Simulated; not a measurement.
Results of a calculation; reference values are marked as such.
Ionisation of the actinium ion Ac37+, [Kr] 4d10 4f6, to Ac38+, [Kr] 4d10 4f5, under several functionals. Scalar-relativistic Kohn-Sham, spin-polarised, spherical densities, finite nucleus; open shells are filled with parallel spins first (spin-orbit coupling, left out, can overturn this in heavy ions); a radial shooting solver on a logarithmic mesh with Libxc functionals.

functional,E(Ac37+) (hartree),Exc (hartree),IE (eV),-e(HOMO) (eV),<r> HOMO (bohr),IE error (eV)
SCAN,-24935.3972,-390.3858,1605.8,1573.2,0.3290,-4.2
MS2 meta-GGA,-24931.4120,-387.5869,1604.1,1571.4,0.3292,-5.9
PBE,-24931.5491,-388.7906,1604.2,1571.3,0.3292,-5.8
BLYP,-24932.9306,-390.1446,1603.8,1570.9,0.3292,-6.2
RPBE,-24932.4176,-389.6731,1604.2,1571.3,0.3291,-5.8
Wu-Cohen GGA,-24929.8452,-387.0813,1604.2,1571.3,0.3291,-5.8
OLYP,-24938.7579,-396.2016,1608.0,1575.1,0.3286,-2.0
exchange-only LDA,-24911.4550,-368.7517,1601.6,1568.8,0.3292,-8.4
exchange-only B88,-24929.9562,-387.1680,1602.3,1569.5,0.3292,-7.7
"LDA (Slater exchange, Perdew-Wang correlation)",-24917.8765,-375.1947,1604.3,1571.4,0.3291,-5.7
exchange-only r2SCAN,-24931.4089,-386.1319,1603.9,1571.3,0.3292,-6.1
SOGGA,-24924.6140,-381.8941,1603.9,1571.0,0.3291,-6.1

NIST Atomic Spectra Database: 1610 eV (theoretical). Closest: OLYP. The Delta-SCF values span 6.37 eV, the total energies 27.30 hartree. The highest occupied level is 4f. Open shells are spherical and high-spin; term and fine-structure splittings are not resolved. Spin-orbit splitting is averaged out at the scalar-relativistic level.

Cost: 24 timed runs behind this needed 0.17 to 0.22 s of wall time each (median 0.21 s), on one thread (processor not recorded).
